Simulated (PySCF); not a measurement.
Ga(Cl)2(OH)(OH2) (Cl2GaH3O2), SMILES O.[OH][Ga]([Cl])[Cl] (of its parts, which are bonded in the computed structure), neutral, multiplicity 1.

Coordinates come from a B3LYP-D3(BJ)/def2-SVP optimisation. The structure was generated by enumeration; whether it is a known compound was not checked. One conformer was computed; it need not be the lowest.

Computed with PySCF with ωB97X/def2-TZVP.

Isolated molecule, no solvent.

| Item | Result |
|---|---|
| total energy | -2997.78262 hartree |
| highest occupied level | -11.22 eV |
| lowest empty level | 1.18 eV |
| orbital gap | 12.40 eV |
| dipole moment | 3.53 D |
| quadrupole, principal values (traceless, Buckingham form, about the centre of nuclear charge) | -12.19, -1.54, 13.74 D·Å |
| mean static polarisability | 57.9 bohr³ (8.59 Å³) |
| polarisability, principal values | 48.5, 58.0, 67.3 bohr³ |
